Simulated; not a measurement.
Values are calculated unless marked as measured or tabulated.
Problem. These are the eigenvalues of the occupied orbitals of an atom or ion with whole-number occupations (eV). Level of theory: Dirac Kohn-Sham, LDA (Slater exchange, Perdew-Wang correlation), spin-unpolarised, spherical densities, finite nucleus; Fermi nuclear charge, rms radius of each element as measured or else 0.836 A^(1/3) + 0.57 fm (a radial shooting solver on a logarithmic mesh with Libxc functionals).

orbital  eigenvalue
1s1/2     -200781.5
2s1/2     -41160.62
2p1/2     -40220.67
2p3/2     -28220.97
3s1/2     -11077.38
3p1/2     -10592.65
3p3/2     -7682.980
3d3/2     -6897.232
3d5/2     -6411.502
4s1/2     -3194.671
4p1/2     -2952.000
4p3/2     -2118.056
4d3/2     -1734.642
4d5/2     -1602.675
4f5/2     -1099.792
4f7/2     -1060.725
5s1/2     -847.8288
5p1/2     -737.3275
5p3/2     -494.4253
5d3/2     -332.1011
5d5/2     -298.1819
6s1/2     -165.5062
6p1/2     -124.4653
5f5/2     -105.5968
5f7/2      -98.2099
6p3/2      -71.6516
6d3/2      -24.3022
7s1/2      -19.9660
6d5/2      -19.9440
7p1/2      -11.1345
6f5/2       -0.4387

Which element is it, and in what charge state? The configuration may be excited. Open shells, if any, fill j = l - 1/2 first.

Solution. Z = 114, flerovium, charge 0: Fl in [Rn] 5f14 6d10 7s2 7p1 6f1. The list shows which subshells hold electrons but not how many an open one holds; the 1s level, -7378.6 hartree, gives Z - s = 121.5 by -(Z - s)^2/2, which with screening and relativity narrows Z to a few neighbours, and the depths of the outer levels then fix element, charge and occupations together.

Time and hardware: the run behind this took 0.23 s (wall time) on one thread (processor not recorded).
